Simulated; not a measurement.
The promethium ion Pm4+, 57 electrons, occupied as [Kr] 4d10 4f3 5s1 5p6 5d1 (not the ground configuration). All-electron calculation, Dirac Kohn-Sham, exchange-only B88, spin-unpolarised, spherical densities, finite nucleus; open shells are shared between the two j in proportion to 2j + 1; Fermi nuclear charge, rms radius 4.962 fm. Program: a radial shooting solver on a logarithmic mesh with Libxc functionals.

X-ray form factor f0, the Fourier transform of the density (f0(0) = 57):

sin(theta)/lambda (1/angstrom),f0 (electrons)
0.05,56.358
0.1,54.560
0.15,51.930
0.2,48.862
0.25,45.702
0.3,42.681
0.4,37.420
0.5,33.157
0.6,29.590
0.8,23.900
1,19.919
1.25,16.759
1.5,14.554
2,10.796

Run time: the run behind this took 0.19 s of wall time on one thread (processor not recorded).
